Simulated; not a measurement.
The gradient vanishes at this geometry of [ZrH5]−.

```xyz
6

Zr     0.0000     0.0000     0.0000
H      0.0000     0.0000     2.0033
H      0.0000     0.0000    -2.0033
H      1.8944     0.0000     0.0000
H     -0.9472     1.6406     0.0000
H     -0.9472    -1.6406     0.0000
```
Charge -1, spin multiplicity 1.

**Question.** Is this stationary point a minimum or a saddle point for PBE-D3(BJ)/def2-TZVPD with def2 ECPs, restricted as run? Give the evidence from the Hessian.

**Answer.** Saddle of order 2, 512i, 512i cm⁻¹. Modes (cm⁻¹): 512i, 512i, 322, 576, 576, 640, 640, 1223, 1397, 1505, 1505, 1572. The lowest imaginary mode moves mainly H2, H3. Stepping along it and relaxing lowers the energy by 27.99 kJ/mol: the bonds are kept, in a shape that is five-coordinate with largest angles of 131° and 131° (that point against this one: H–Zr 1.91/1.95 against 1.89/2.00 Å; sorted bond angles differing by up to 49°), and it is then a square pyramid, C4v (minimum). The finite-difference Hessian keeps the D3 coordination weights fixed.
